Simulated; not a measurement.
## Nudged elastic band run: FH7OSi2

Input file:

```yaml
crystal:
  periodic: [false, false, false]
  atoms:
    - { symbol: Si, position_ang: [-0.232304, 0.313619, 0.047927] }
    - { symbol: Si, position_ang: [-0.03184, 0.252075, 2.395498] }
    - { symbol: H, position_ang: [-1.285873, -0.225662, 3.052733] }
    - { symbol: H, position_ang: [1.043491, -0.741803, 2.776417] }
    - { symbol: H, position_ang: [0.390194, 1.551737, 3.000636] }
    - { symbol: H, position_ang: [1.114407, 0.665047, -0.509094] }
    - { symbol: H, position_ang: [-1.202485, 1.376944, -0.336537] }
    - { symbol: O, position_ang: [-0.821758, -1.133313, -0.511217] }
    - { symbol: H, position_ang: [-0.370681, -1.906471, -0.142218] }
    - { symbol: F, position_ang: [0.801534, -2.696647, 1.121365] }
    - { symbol: H, position_ang: [0.994516, -2.124927, 1.832589] }
basis:
  gaussian: { orbitals: def2-SVP }
hamiltonian:
  xc: pbe0
  dispersion: d4
neb:
  order_check: false
  images: 5
  f_tol: 0.03
  max_iterations: 60
  final_atoms:
    - { symbol: Si, position_ang: [0.29611258, -0.29178144, -0.79757286] }
    - { symbol: Si, position_ang: [0.08626912, -0.3727219, 3.24507263] }
    - { symbol: H, position_ang: [-1.13636013, -1.22671216, 3.16673177] }
    - { symbol: H, position_ang: [0.57452055, -0.3835126, 4.65884808] }
    - { symbol: H, position_ang: [-0.23221428, 1.03248738, 2.85962313] }
    - { symbol: H, position_ang: [-0.1823199, -0.46444978, -2.19595119] }
    - { symbol: H, position_ang: [0.94259433, 1.01510738, -0.54486707] }
    - { symbol: O, position_ang: [-0.94677188, -0.4118438, 0.28496134] }
    - { symbol: H, position_ang: [-1.54133707, -1.1657762, 0.224028] }
    - { symbol: F, position_ang: [1.38030438, -1.471364, -0.54128646] }
    - { symbol: H, position_ang: [1.15840331, -0.92883387, 2.36851163] }
  initial_path:
    images:
      - { positions_ang: [[-0.232304, 0.313619, 0.047927], [-0.03184, 0.252075, 2.395498], [-1.285873, -0.225662, 3.052733], [1.043491, -0.741803, 2.776417], [0.390194, 1.551737, 3.000636], [1.114407, 0.665047, -0.509094], [-1.202485, 1.376944, -0.336537], [-0.821758, -1.133313, -0.511217], [-0.370681, -1.906471, -0.142218], [0.801534, -2.696647, 1.121365], [0.994516, -2.124927, 1.832589]] }
      - { positions_ang: [[-0.17031697, 0.21430653, 0.03470807], [-0.01619747, 0.16012315, 2.45607628], [-1.28006863, -0.31578174, 3.06457814], [1.0544393, -0.80140243, 2.85950344], [0.35090852, 1.47543429, 3.02687852], [1.18197159, 0.47150254, -0.50928726], [-1.06744618, 1.31217076, -0.37177188], [-0.81101407, -1.21564911, -0.52582081], [-0.64863686, -1.8968117, -0.02152181], [0.87407588, -2.27973643, 0.9331034], [0.9314859, -1.79355687, 1.78165292]] }
      - { positions_ang: [[-0.10832994, 0.11499405, 0.02148913], [-0.00055495, 0.0681713, 2.51665456], [-1.27426426, -0.40590147, 3.07642328], [1.0653876, -0.86100186, 2.94258987], [0.31162303, 1.39913159, 3.05312105], [1.24953617, 0.27795808, -0.50948051], [-0.93240737, 1.24739752, -0.40700676], [-0.80027013, -1.29798521, -0.54042463], [-0.92659273, -1.8871524, 0.09917437], [0.94661777, -1.86282585, 0.7448418], [0.86845581, -1.46218674, 1.73071684]] }
      - { positions_ang: [[-0.04634291, 0.01568158, 0.0082702], [0.01508758, -0.02378055, 2.57723283], [-1.26845989, -0.49602121, 3.08826842], [1.0763359, -0.9206013, 3.02567631], [0.27233755, 1.32282888, 3.07936357], [1.31710076, 0.08441362, -0.50967377], [-0.79736855, 1.18262428, -0.44224164], [-0.7895262, -1.38032132, -0.55502844], [-1.20454859, -1.87749309, 0.21987056], [1.01915965, -1.44591528, 0.55658021], [0.80542571, -1.1308166, 1.67978076]] }
      - { positions_ang: [[0.06780892, -0.08680609, -0.26034416], [0.03881476, -0.14009434, 2.7998461], [-1.22442663, -0.73958486, 3.11442287], [0.90906412, -0.74157173, 3.5700669], [0.1041536, 1.22604838, 3.00611676], [0.81729387, -0.09854084, -1.07176624], [-0.21738093, 1.12678531, -0.47645012], [-0.84194143, -1.05749548, -0.27503185], [-1.31681142, -1.64025413, 0.22125637], [1.13954123, -1.45439819, 0.19062465], [0.92308491, -1.06348903, 1.90935771]] }
      - { positions_ang: [[0.18196075, -0.18929377, -0.52895851], [0.06254194, -0.25640812, 3.02245936], [-1.18039338, -0.98314851, 3.14057732], [0.74179233, -0.56254217, 4.11445749], [-0.06403034, 1.12926788, 2.93286994], [0.31748699, -0.28149531, -1.63385872], [0.3626067, 1.07094635, -0.51065859], [-0.89435666, -0.73466964, 0.00496474], [-1.42907425, -1.40301516, 0.22264219], [1.2599228, -1.4628811, -0.17533091], [1.04074411, -0.99616145, 2.13893467]] }
      - { positions_ang: [[0.29611258, -0.29178144, -0.79757286], [0.08626912, -0.3727219, 3.24507263], [-1.13636013, -1.22671216, 3.16673177], [0.57452055, -0.3835126, 4.65884808], [-0.23221428, 1.03248738, 2.85962313], [-0.1823199, -0.46444978, -2.19595119], [0.94259433, 1.01510738, -0.54486707], [-0.94677188, -0.4118438, 0.28496134], [-1.54133707, -1.1657762, 0.224028], [1.38030438, -1.471364, -0.54128646], [1.15840331, -0.92883387, 2.36851163]] }
```

Launched with:

```bash
$ dft run input.yaml --threads 2 --pin off --max-ram 3072MiB --backend cpu --events-out ev --progress --plain --runs-dir out
```

Output, in part (warnings, iteration lines):

```
NEB end point (image 0): max|allowed force component| = 1.208e-2 eV/Å (the criterion of neb.relax_end_points is 1.000e-2)
NEB end point (image 6): max|allowed force component| = 2.407e-2 eV/Å (the criterion of neb.relax_end_points is 1.000e-2)
NEB iter   1: max|band force component| = 1.928e1 eV/Å  barrier→ = 10.2377 eV  barrier← = 11.5053 eV  Δτ_max = 0.2000 Å  (166 SCF iters)
NEB iter   2: max|band force component| = 8.295e0 eV/Å  barrier→ = 3.9543 eV  barrier← = 5.2219 eV  Δτ_max = 0.1987 Å  (141 SCF iters)
NEB iter   3: max|band force component| = 4.006e0 eV/Å  barrier→ = 1.8837 eV  barrier← = 3.1513 eV  Δτ_max = 0.1985 Å  (136 SCF iters)
NEB iter   4: max|band force component| = 1.960e0 eV/Å  barrier→ = 1.8347 eV  barrier← = 3.1023 eV  Δτ_max = 0.1944 Å  (133 SCF iters)
NEB iter   5: max|band force component| = 1.090e0 eV/Å  barrier→ = 1.8834 eV  barrier← = 3.1510 eV  Δτ_max = 0.1995 Å  (128 SCF iters)
NEB iter   6: max|band force component| = 1.043e0 eV/Å  barrier→ = 1.9800 eV  barrier← = 3.2476 eV  Δτ_max = 0.1850 Å  (126 SCF iters)
NEB iter   7: max|band force component| = 1.034e0 eV/Å  barrier→ = 1.8227 eV  barrier← = 3.0902 eV  Δτ_max = 0.2000 Å  (124 SCF iters)
NEB iter   8: max|band force component| = 5.227e-1 eV/Å  barrier→ = 1.7562 eV  barrier← = 3.0238 eV  Δτ_max = 0.2000 Å  (123 SCF iters)
NEB iter   9: max|band force component| = 6.211e-1 eV/Å  barrier→ = 1.6994 eV  barrier← = 2.9670 eV  Δτ_max = 0.1003 Å  (126 SCF iters)
NEB iter  10: max|band force component| = 4.649e-1 eV/Å  barrier→ = 1.6754 eV  barrier← = 2.9430 eV  CI = image 3  Δτ_max = 0.1003 Å  (119 SCF iters)
NEB iter  11: max|band force component| = 2.555e-1 eV/Å  barrier→ = 1.6571 eV  barrier← = 2.9247 eV  CI = image 3  Δτ_max = 0.1003 Å  (118 SCF iters)
NEB iter  12: max|band force component| = 2.167e-1 eV/Å  barrier→ = 1.6433 eV  barrier← = 2.9109 eV  CI = image 3  Δτ_max = 0.1008 Å  (118 SCF iters)
NEB iter  13: max|band force component| = 1.622e-1 eV/Å  barrier→ = 1.6348 eV  barrier← = 2.9024 eV  CI = image 3  Δτ_max = 0.1026 Å  (118 SCF iters)
NEB iter  14: max|band force component| = 1.913e-1 eV/Å  barrier→ = 1.6357 eV  barrier← = 2.9033 eV  CI = image 3  Δτ_max = 0.0506 Å  (119 SCF iters)
NEB iter  15: max|band force component| = 1.234e-1 eV/Å  barrier→ = 1.6342 eV  barrier← = 2.9017 eV  CI = image 3  Δτ_max = 0.0268 Å  (118 SCF iters)
NEB iter  16: max|band force component| = 1.004e-1 eV/Å  barrier→ = 1.6330 eV  barrier← = 2.9005 eV  CI = image 3  Δτ_max = 0.0347 Å  (117 SCF iters)
NEB iter  17: max|band force component| = 9.863e-2 eV/Å  barrier→ = 1.6323 eV  barrier← = 2.8999 eV  CI = image 3  Δτ_max = 0.0309 Å  (116 SCF iters)
NEB iter  18: max|band force component| = 4.302e-2 eV/Å  barrier→ = 1.6314 eV  barrier← = 2.8990 eV  CI = image 3  Δτ_max = 0.0495 Å  (115 SCF iters)
NEB iter  19: max|band force component| = 2.169e-1 eV/Å  barrier→ = 1.6307 eV  barrier← = 2.8983 eV  CI = image 3  Δτ_max = 0.0251 Å  (118 SCF iters)
NEB iter  20: max|band force component| = 4.166e-2 eV/Å  barrier→ = 1.6300 eV  barrier← = 2.8976 eV  CI = image 3  Δτ_max = 0.0308 Å  (119 SCF iters)
NEB iter  21: max|band force component| = 3.230e-2 eV/Å  barrier→ = 1.6294 eV  barrier← = 2.8970 eV  CI = image 3  Δτ_max = 0.0378 Å  (117 SCF iters)
NEB iter  22: max|band force component| = 1.267e-1 eV/Å  barrier→ = 1.6287 eV  barrier← = 2.8963 eV  CI = image 3  Δτ_max = 0.0191 Å  (119 SCF iters)
NEB iter  23: max|band force component| = 4.116e-2 eV/Å  barrier→ = 1.6282 eV  barrier← = 2.8957 eV  CI = image 3  Δτ_max = 0.0312 Å  (117 SCF iters)
NEB iter  24: max|band force component| = 3.525e-2 eV/Å  barrier→ = 1.6275 eV  barrier← = 2.8950 eV  CI = image 3  Δτ_max = 0.0156 Å  (119 SCF iters)
NEB iter  25: max|band force component| = 3.431e-2 eV/Å  barrier→ = 1.6266 eV  barrier← = 2.8941 eV  CI = image 3  Δτ_max = 0.0156 Å  (118 SCF iters)
NEB iter  26: max|band force component| = 3.069e-2 eV/Å  barrier→ = 1.6261 eV  barrier← = 2.8937 eV  CI = image 3  Δτ_max = 0.0227 Å  (117 SCF iters)
NEB iter  27: max|band force component| = 2.925e-2 eV/Å  barrier→ = 1.6252 eV  barrier← = 2.8928 eV  CI = image 3  Δτ_max = 0.0274 Å  (119 SCF iters)
NEB iter  28: max|band force component| = 2.743e-2 eV/Å  barrier→ = 1.6242 eV  barrier← = 2.8918 eV  CI = image 3  Δτ_max = 0.0312 Å  (24 SCF iters)
NEB iter  29: max|band force component| = 6.595e-2 eV/Å  barrier→ = 1.6229 eV  barrier← = 2.8904 eV  CI = image 3  Δτ_max = 0.0312 Å  (24 SCF iters)
NEB iter  30: max|band force component| = 3.452e-2 eV/Å  barrier→ = 1.6215 eV  barrier← = 2.8891 eV  CI = image 3  Δτ_max = 0.0312 Å  (118 SCF iters)
NEB iter  31: max|band force component| = 4.622e-2 eV/Å  barrier→ = 1.6195 eV  barrier← = 2.8871 eV  CI = image 3  Δτ_max = 0.0156 Å  (119 SCF iters)
NEB iter  32: max|band force component| = 3.730e-2 eV/Å  barrier→ = 1.6189 eV  barrier← = 2.8864 eV  CI = image 3  Δτ_max = 0.0156 Å  (115 SCF iters)
NEB iter  33: max|band force component| = 3.809e-2 eV/Å  barrier→ = 1.6179 eV  barrier← = 2.8855 eV  CI = image 3  Δτ_max = 0.0156 Å  (118 SCF iters)
NEB iter  34: max|band force component| = 3.853e-2 eV/Å  barrier→ = 1.6169 eV  barrier← = 2.8845 eV  CI = image 3  Δτ_max = 0.0312 Å  (118 SCF iters)
NEB iter  35: max|band force component| = 4.813e-2 eV/Å  barrier→ = 1.6148 eV  barrier← = 2.8824 eV  CI = image 3  Δτ_max = 0.0311 Å  (120 SCF iters)
NEB iter  36: max|band force component| = 5.713e-2 eV/Å  barrier→ = 1.6123 eV  barrier← = 2.8799 eV  CI = image 3  Δτ_max = 0.0311 Å  (120 SCF iters)
NEB iter  37: max|band force component| = 5.339e-2 eV/Å  barrier→ = 1.6095 eV  barrier← = 2.8770 eV  CI = image 3  Δτ_max = 0.0156 Å  (120 SCF iters)
NEB iter  38: max|band force component| = 5.472e-2 eV/Å  barrier→ = 1.6082 eV  barrier← = 2.8758 eV  CI = image 3  Δτ_max = 0.0156 Å  (117 SCF iters)
NEB iter  39: max|band force component| = 6.042e-2 eV/Å  barrier→ = 1.6068 eV  barrier← = 2.8743 eV  CI = image 3  Δτ_max = 0.0078 Å  (114 SCF iters)
NEB iter  40: max|band force component| = 5.808e-2 eV/Å  barrier→ = 1.6060 eV  barrier← = 2.8736 eV  CI = image 3  Δτ_max = 0.0156 Å  (110 SCF iters)
NEB iter  41: max|band force component| = 6.207e-2 eV/Å  barrier→ = 1.6045 eV  barrier← = 2.8721 eV  CI = image 3  Δτ_max = 0.0311 Å  (116 SCF iters)
NEB iter  42: max|band force component| = 7.298e-2 eV/Å  barrier→ = 1.6014 eV  barrier← = 2.8690 eV  CI = image 3  Δτ_max = 0.0623 Å  (113 SCF iters)
NEB iter  43: max|band force component| = 8.521e-2 eV/Å  barrier→ = 1.5938 eV  barrier← = 2.8613 eV  CI = image 3  Δτ_max = 0.0623 Å  (119 SCF iters)
NEB iter  44: max|band force component| = 1.048e-1 eV/Å  barrier→ = 1.5860 eV  barrier← = 2.8536 eV  CI = image 3  Δτ_max = 0.0311 Å  (120 SCF iters)
NEB iter  45: max|band force component| = 1.162e-1 eV/Å  barrier→ = 1.5818 eV  barrier← = 2.8494 eV  CI = image 3  Δτ_max = 0.0311 Å  (122 SCF iters)
NEB iter  46: max|band force component| = 1.211e-1 eV/Å  barrier→ = 1.5776 eV  barrier← = 2.8452 eV  CI = image 3  Δτ_max = 0.0311 Å  (121 SCF iters)
NEB iter  47: max|band force component| = 1.238e-1 eV/Å  barrier→ = 1.5734 eV  barrier← = 2.8410 eV  CI = image 3  Δτ_max = 0.0623 Å  (117 SCF iters)
NEB iter  48: max|band force component| = 1.259e-1 eV/Å  barrier→ = 1.5647 eV  barrier← = 2.8323 eV  CI = image 3  Δτ_max = 0.1244 Å  (122 SCF iters)
NEB iter  49: max|band force component| = 1.357e-1 eV/Å  barrier→ = 1.5479 eV  barrier← = 2.8155 eV  CI = image 3  Δτ_max = 0.2000 Å  (122 SCF iters)
NEB iter  50: max|band force component| = 1.475e-1 eV/Å  barrier→ = 1.5271 eV  barrier← = 2.7947 eV  CI = image 3  Δτ_max = 0.2000 Å  (125 SCF iters)
NEB iter  51: max|band force component| = 1.289e-1 eV/Å  barrier→ = 1.5207 eV  barrier← = 2.7883 eV  CI = image 3  Δτ_max = 0.2000 Å  (132 SCF iters)
NEB iter  52: max|band force component| = 1.179e0 eV/Å  barrier→ = 1.5194 eV  barrier← = 2.7870 eV  CI = image 3  Δτ_max = 0.1035 Å  (130 SCF iters)
NEB iter  53: max|band force component| = 2.712e-1 eV/Å  barrier→ = 1.5158 eV  barrier← = 2.7834 eV  CI = image 3  Δτ_max = 0.1595 Å  (130 SCF iters)
NEB iter  54: max|band force component| = 1.600e-1 eV/Å  barrier→ = 1.5164 eV  barrier← = 2.7840 eV  CI = image 3  Δτ_max = 0.0594 Å  (126 SCF iters)
NEB iter  55: max|band force component| = 6.967e-2 eV/Å  barrier→ = 1.5161 eV  barrier← = 2.7837 eV  CI = image 3  Δτ_max = 0.0573 Å  (115 SCF iters)
NEB iter  56: max|band force component| = 6.399e-2 eV/Å  barrier→ = 1.5159 eV  barrier← = 2.7835 eV  CI = image 3  Δτ_max = 0.2000 Å  (114 SCF iters)
NEB iter  57: max|band force component| = 2.129e0 eV/Å  barrier→ = 1.5158 eV  barrier← = 2.7834 eV  CI = image 3  Δτ_max = 0.0954 Å  (120 SCF iters)
NEB iter  58: max|band force component| = 1.057e0 eV/Å  barrier→ = 1.5158 eV  barrier← = 2.7833 eV  CI = image 3  Δτ_max = 0.1789 Å  (113 SCF iters)
NEB iter  59: max|band force component| = 2.905e-1 eV/Å  barrier→ = 1.5157 eV  barrier← = 2.7833 eV  CI = image 3  Δτ_max = 0.0816 Å  (118 SCF iters)
NEB iter  60: max|band force component| = 3.451e-1 eV/Å  barrier→ = 1.5158 eV  barrier← = 2.7833 eV  CI = image 3  Δτ_max = 0.0400 Å  (108 SCF iters)
Error: NEB band did not converge after 60 iterations: max|band force component| = 3.45e-1 eV/Å (threshold 3.0e-2), which iteration 28 met ahead of a move of the climbing image (`neb.f_tol`); raise `neb.max_iterations` in a new run, which can start from the last band evaluated (`neb.initial_path`, …
```

It did not converge within its limit. The band force fell under the threshold earlier too, but the program's further tests of the path sent the band on. The band didn't meet its force threshold, so its energies are provisional: the largest band force was still 0.35 eV/Å, and over the last iterations the top stayed at 1.52 eV. Neighbouring images lie up to 2.2 Å apart, so the band is torn or far too coarse. The orbitals stay closed-shell, which can raise the energy where a bond breaks towards radicals; this wasn't checked here.

Final band (atoms are numbered from 1 in the order of the input):

```
image  path coordinate (Å)  energy (eV)  Si1–Si2 (Å)  F10–H11 (Å)  Si1–F10 (Å)
    0                 0.00         0.00         2.36         0.93         3.36
    1                 1.34         0.18         2.36         0.93         2.97
    2                 2.67         0.38         2.36         0.93         2.68
    3                 4.01         1.52         2.59         1.16         1.92
    4                 6.21        -1.13         3.81         2.33         1.62
    5                 8.42        -1.20         4.03         2.78         1.62
    6                10.62        -1.27         4.05         2.97         1.62
```

Run time: 9.3 min on 2 threads of Arm Neoverse V2 (shared host), peak memory 0.21 GiB.
